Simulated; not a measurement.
Input:

```yaml
crystal:
  periodic: [false, false, false]
  atoms:
    - { symbol: Zr, position_ang: [0.0, 0.0, 0.0] }
    - { symbol: O, position_ang: [0.0, 0.0, 2.42] }
    - { symbol: H, position_ang: [-0.9095, -0.2814, 2.7571] }
    - { symbol: F, position_ang: [1.8671, 0.0, -0.6593] }
    - { symbol: "N", position_ang: [-1.0409, 1.8034, -0.7359] }
    - { symbol: H, position_ang: [-2.061, 1.7482, -1.0186] }
    - { symbol: H, position_ang: [-0.5204, 2.7241, -0.8065] }
    - { symbol: F, position_ang: [-0.9326, -1.6157, -0.6593] }
    - { symbol: S, position_ang: [1.4875, -2.2588, 0.8987] }
    - { symbol: H, position_ang: [0.7024, -3.4121, 0.7815] }
    - { symbol: H, position_ang: [0.7562, -1.1483, 2.1622] }
basis:
  gaussian: { orbitals: def2-SVP }
hamiltonian:
  xc: pbe
  dispersion: d4
relax:
  f_tol: 0.15
  max_steps: 25
  restrain:
    - { distance: [0, 8], at: 2.55, k: 30.0 }
    - { distance: [10, 1], at: 1.01, k: 30.0 }
    - { distance: [0, 1], at: 3.27, k: 30.0 }
    - { distance: [10, 8], at: 2.6, k: 30.0 }
```

Run as:

```bash
$ dft run input.yaml --threads 4 --pin off --max-ram 5120MiB --backend cpu --events-out ev --progress --plain --runs-dir out
```

Hardware: 4 threads of Arm Neoverse V1 (shared host).

Question: Roughly how long does this run take, and how much memory?

Answer: 49 s, with a peak of 0.2 GiB, for 25 ionic steps.
